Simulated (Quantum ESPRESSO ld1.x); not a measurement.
Q: The aim is the lawrencium ion Lr+ in [Rn] 5f14 7s2. This ld1.x (Quantum ESPRESSO 7.5) run was made with `OMP_NUM_THREADS=1 ld1.x < ld1.in > ld1.out`. Can the result be used? Name any fault.

```
 &input
    zed=103.0,
    iswitch=1,
    rel=1,
    lsd=1,
    dft='PW',
    config='[Rn] 5f14 7s2',
    verbosity='high',
    beta=0.001,
    prefix='ld1',
    max_out_wfc=37,
    file_charge='ld1.rho',
 /
```

Output (excerpt):

```
     Program LD1 v.7.5 starts

     Message from routine scf:
     warning: convergence not achieved
     --------------------------- All-electron run ----------------------------

     scalar relativistic calculation

     atomic number is103.00
     dft =PW   lsd =1 sic =0 latt =0  beta=0.00 tr2=1.0E-14
     Exchange-correlation= PW
                           (   1   4   0   0   0   0   0)
     mesh =2155 r(mesh) =  99.21319 a.u. xmin = -8.00 dx = 0.00800
     1 Ry =  13.60569312 eV, c = 137.03599908

     n l     nl                  e(Ry)          e(Ha)          e(eV)
     1 0     1S 1( 1.00)  -11336.905373558   -5668.452686779-154246.4554771
     2 0     2S 1( 1.00)   -2218.701857237   -1109.350928618 -30186.9766010
     2 1     2P 1( 3.00)   -1751.476034200    -875.738017100 -23830.0454336
     3 0     3S 1( 1.00)    -579.872595938    -289.936297969  -7889.5685908
     3 1     3P 1( 3.00)    -453.611050078    -226.805525039  -6171.6927446
     4 0     4S 1( 1.00)    -157.405362811     -78.702681405  -2141.6090623
     4 1     4P 1( 3.00)    -116.451476353     -58.225738176  -1584.4030510
     3 2     3D 1( 5.00)    -364.182291039    -182.091145520  -4954.9524927
     5 0     5S 1( 1.00)     -37.339165926     -18.669582963   -508.0252331
     5 1     5P 1( 3.00)     -24.054209319     -12.027104659   -327.2741903
     4 2     4D 1( 5.00)     -82.391737644     -41.195868822  -1120.9966983
     6 0     6S 1( 1.00)      -5.839330729      -2.919665365    -79.4481419
     5 2     5D 1( 5.00)     -12.203032791      -6.101516395   -166.0307193
     4 3     4F 1( 7.00)     -48.591982364     -24.295991182   -661.1276003
     6 1     6P 1( 3.00)      -2.797148491      -1.398574246    -38.0571440
     5 3     5F 1( 7.00)      -1.464097726      -0.732048863    -19.9200644
     7 0     7S 1( 1.00)      -0.865368459      -0.432684229    -11.7739377
     1 0     1S 2( 1.00)  -11336.905373558   -5668.452686779-154246.4554771
     2 0     2S 2( 1.00)   -2218.701857237   -1109.350928618 -30186.9766010
     2 1     2P 2( 3.00)   -1751.476034200    -875.738017100 -23830.0454336
     3 0     3S 2( 1.00)    -579.872595938    -289.936297969  -7889.5685908
     3 1     3P 2( 3.00)    -453.611050078    -226.805525039  -6171.6927446
     4 0     4S 2( 1.00)    -157.405362811     -78.702681405  -2141.6090623
     4 1     4P 2( 3.00)    -116.451476353     -58.225738176  -1584.4030510
     3 2     3D 2( 5.00)    -364.182291039    -182.091145520  -4954.9524927
     5 0     5S 2( 1.00)     -37.339165926     -18.669582963   -508.0252331
     5 1     5P 2( 3.00)     -24.054209319     -12.027104659   -327.2741903
     4 2     4D 2( 5.00)     -82.391737644     -41.195868822  -1120.9966983
     6 0     6S 2( 1.00)      -5.839330729      -2.919665365    -79.4481419
     5 2     5D 2( 5.00)     -12.203032791      -6.101516395   -166.0307193
     4 3     4F 2( 7.00)     -48.591982364     -24.295991182   -661.1276003
     6 1     6P 2( 3.00)      -2.797148491      -1.398574246    -38.0571440
     5 3     5F 2( 7.00)      -1.464097726      -0.732048863    -19.9200644
     7 0     7S 2( 1.00)      -0.865368459      -0.432684229    -11.7739377

     final scf error:  7.4E-11 reached in 201 iterations

     Etot =  -75062.005436 Ry,  -37531.002718 Ha,-1021270.611154 eV
     Total magnetization:    0.00 Bohr mag.

     Ekin =   94017.046542 Ry,   47008.523271 Ha, 1279167.083587 eV
     Encl = -195329.728544 Ry,  -97664.864272 Ha,-2657596.344362 eV
     Eh   =   27380.200520 Ry,   13690.100260 Ha,  372526.605926 eV
     Exc  =   -1129.523955 Ry,    -564.761977 Ha,  -15367.956306 eV
```

A: No (not converged). The line at issue: beta=0.001. So little new potential is mixed in that the limit of 200 iterations comes first; the energy is off by +0.000506 hartree. The sound input gives -37531.003 hartree.

Of two timed runs behind this (1 unconverged or failed), the shorter lasted 2 s of wall time and the longer 5.1 s, on one thread of Intel Xeon at 2.6 GHz. The hosts were shared with other jobs, which can slow a run.
